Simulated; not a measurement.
Reaction (substitution at a C–Ga bond): `[OH][GaH][CH]=S` + `CCS` → `CCSC=S` + `[OH][GaH2]`

Calculated with an electronic-structure code (gas phase, PBE0-D4/def2-TZVP geometries, no zero-point term in ΔE). CCSD(T)/CBS is the MP2 limit (def2-TZVPP, def2-QZVPP) plus CCSD(T) − MP2 in def2-TZVPP, frozen cores. DFT in def2-TZVPP. B3LYP here is the variant with VWN-RPA as its local correlation; programs differ in this. For Ga outer-core shells are correlated without core-valence functions, which leaves a few kJ/mol of doubt a bond. Scalar relativity is left out up to krypton. One conformer a species, not always the lowest.

```
             level  ΔE (kJ/mol)  difference from CCSD(T)/CBS
            PBE-D4        -30.6                        -26.8
         r2SCAN-D4        -30.0                        -26.2
           PBE0-D4        -22.1                        -18.3
          B3LYP-D4        -19.0                        -15.2
           ωB97X-V        -10.4                         -6.6
           ωB97M-V        -10.2                         -6.4
            B2PLYP        -13.1                         -9.3
               PBE        -28.1                        -24.3
            r2SCAN        -29.1                        -25.3
              PBE0        -19.9                        -16.1
             B3LYP        -15.2                        -11.4
     HF/def2-TZVPP          7.5                         11.3
    MP2/def2-TZVPP        -11.4                         -7.6
SCS-MP2/def2-TZVPP         -5.1                         -1.3
   CCSD/def2-TZVPP          3.3                          7.1
CCSD(T)/def2-TZVPP         -2.2                          1.6
     HF/def2-QZVPP          6.6                         10.4
    MP2/def2-QZVPP        -12.6                         -8.8
SCS-MP2/def2-QZVPP         -6.2                         -2.4
      HF/CBS(def2)          6.4                         10.2
     MP2/CBS(def2)        -12.9                         -9.1
    CCSD/CBS(def2)          1.8                          5.6
       CCSD(T)/CBS         -3.8                            0
```

Largest T1 diagnostic among the species: 0.016.

In def2-TZVPP, CCSD(T) changes the Hartree–Fock value by −9.8 kJ/mol (the triples alone add −5.6 kJ/mol) and MP2 changes it by −18.9 kJ/mol. The D4 term adds −3.8 kJ/mol with B3LYP and −2.2 kJ/mol with PBE0; it sums over pairs of atoms, weighted by their polarisabilities, and B3LYP, whose exchange is more repulsive, gets the larger term. From PBE to PBE0 (25 % exact exchange), in def2-TZVPP and without D4, ΔE moves by +8.2 kJ/mol.

CCSD(T)/CBS has its own doubt, a few kJ/mol and more with outer-core shells, so smaller differences from it don't rank the levels.

Wall-clock times of runs on species here (5 to 11 atoms): PBE-D4/def2-TZVPP single point (4 runs), 1.7 to 3.4 s each on 2 to 4 threads; B3LYP-D4/def2-TZVPP single point (4 runs), 1.9 to 6 s each on 2 to 4 threads; CCSD(T)/def2-QZVPP single point, 4.3 s on one NVIDIA H100 GPU, with 2 threads; wB97M-V/def2-TZVPP single point (4 runs), 4.5 to 13 s each on 2 to 4 threads; MP2/def2-QZVPP single point (3 runs), 9.5 to 26 s each on 2 to 4 threads; PBE0-D4/def2-TZVP vibrational analysis (3 runs), 50 to 87 s each on 2 to 4 threads. They ran on various Arm Neoverse and Intel Xeon processors (where recorded). Some hosts and some GPUs were shared, so the times are rough. The program was a development build.
